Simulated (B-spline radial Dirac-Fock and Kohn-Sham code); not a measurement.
Calculated with a B-spline atomic structure program, using multi-electron Dirac-Fock with separately optimised hole states, Breit and Lamb-shift corrections added in first order. Free atoms and ions in their tabulated ground configurations, energies from the vacuum level.

Question: Order these levels by binding energy, lowest first.
A. Ga⁴⁺ 2p1/2
B. Cs⁶⁺ 3d5/2
C. Md⁵⁺ 4d3/2
D. Pr 3s
E. Eu⁷⁺ 3s
F. Ce⁷⁺ 3d5/2

Answer: B (809.9 eV), F (995.7 eV), C (1189.5 eV), A (1217.2 eV), D (1511.6 eV), E (1925.0 eV).
